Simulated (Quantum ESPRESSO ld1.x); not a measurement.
All-electron atom: Pa25+ in [Kr] 4d10 4f14 5s2 5p4. Method: scalar-relativistic Kohn-Sham, LDA (Slater exchange, VWN5 correlation), spin-polarised, spherical densities, point nucleus; open shells are filled with parallel spins first; computed with ld1.x of Quantum ESPRESSO 7.5.

Unscreened Slater integrals over Kohn-Sham orbitals (eV). They are taken over the spin-up orbitals.

\begin{tabular}{lr}
integral & value \\ \hline
F0(5p,5p) & 34.986 \\
F2(5p,5p) & 18.905 \\
F0(5p,5s) & 36.385 \\
G1(5p,5s) & 24.338 \\
F0(5p,4f) & 42.648 \\
F2(5p,4f) & 14.106 \\
G2(5p,4f) & 4.4174 \\
G4(5p,4f) & 4.1134 \\
F0(5p,4d) & 42.534 \\
F2(5p,4d) & 14.366 \\
G1(5p,4d) & 4.0675 \\
G3(5p,4d) & 4.1501 \\
F0(5s,5s) & 38.069 \\
F0(5s,4f) & 45.607 \\
G3(5s,4f) & 5.4234 \\
F0(5s,4d) & 45.474 \\
G2(5s,4d) & 5.3973 \\
F0(4f,4f) & 69.970 \\
F2(4f,4f) & 36.252 \\
F4(4f,4f) & 23.447 \\
F6(4f,4f) & 17.086 \\
F0(4f,4d) & 68.440 \\
F2(4f,4d) & 34.107 \\
F4(4f,4d) & 22.125 \\
G1(4f,4d) & 37.225 \\
G3(4f,4d) & 24.828 \\
G5(4f,4d) & 17.985 \\
F0(4d,4d) & 67.935 \\
F2(4d,4d) & 34.648 \\
F4(4d,4d) & 23.406 \\
\end{tabular}

Derived for the open shells (J is the average intra-shell exchange parameter used in DFT+U). 5p: J = F2/5 = 3.781 eV.

Cost: the run behind this took 0.82 s of wall time on one thread (processor not recorded).
